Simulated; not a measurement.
`C=CB(C)Cl` + H₂Se → `CB(Cl)[SeH]` + ethylene at 500 K and 1 bar (ligand exchange at a B–C bond).

Gas-phase electronic energies from the program, PBE0-D4/def2-TZVP geometries. CCSD(T)/CBS adds triple-zeta CCSD(T) − MP2 to the extrapolated MP2 energy (def2 sets, frozen cores). This one scheme is used for every species. For Se outer-core shells are correlated without core-valence functions, which leaves a few kJ/mol of doubt a bond. Scalar relativity is left out up to krypton. One conformer a species, not always the lowest.

```csv
species,CCSD(T)/CBS energy (Eh),H − E (kJ/mol),S (J/(mol·K))
`C=CB(C)Cl`,-602.37873,266.1,406.0
H₂Se,-2401.89790,53.1,237.8
`CB(Cl)[SeH]`,-2925.81492,171.0,386.2
`C=C`,-78.48111,155.1,245.3
```

H − E and S are ideal-gas, rigid-rotor, harmonic terms from PBE0-D4/def2-TZVP, for one conformer and one mirror image of each species. 1 Eh = 2625.50 kJ/mol, R = 8.31446 J/(mol·K).

Q: By hand: ΔE, ΔH, ΔS and ΔG.

A: ΔE = (-2925.81492) + (-78.48111) − (-602.37873) − (-2401.89790) = -0.01940 Eh = -50.9 kJ/mol. Δ(H − E) = 171.0 + 155.1 − 266.1 − 53.1 = 6.9, so ΔH = -44.0 kJ/mol. ΔS = 386.2 + 245.3 − 406.0 − 237.8 = -12.3 J/(mol·K). ΔG = -44.0 − 500 × (-12.3)/1000 = -37.9 kJ/mol.

Q: By hand: the equilibrium constant, and the temperature at which ΔG would vanish if ΔH and ΔS stayed fixed.

A: log₁₀ K = −ΔG/(RT ln 10) = 4.0. ΔG = 0 at ΔH/ΔS = 3577 K, far beyond where these terms or the molecules hold.

The number of gas molecules stays the same, so ΔS is small and ΔH decides. A doubt of 5 kJ/mol in ΔE shifts log₁₀ K by 0.5 here. Other conformers and mirror images would add mixing entropy, several J/(mol·K) or more a flexible species. Modes under 60 cm⁻¹, often nearly free rotors, make the harmonic entropy too high. These are equilibria of isolated gas molecules and say nothing of rates. Largest T1 diagnostic: 0.011 (customary marks: 0.02 for closed shells, 0.045 for open ones).

Wall times of runs on species here (3 to 11 atoms): PBE0-D4/def2-TZVP relaxation (4 runs), 2.9 to 82 s each; PBE0-D4/def2-TZVP vibrational analysis (4 runs), 4.5 s to 2 min each. They ran on 2 to 4 threads of various AMD EPYC and Arm Neoverse processors. The hosts were shared, and the program was a development build.
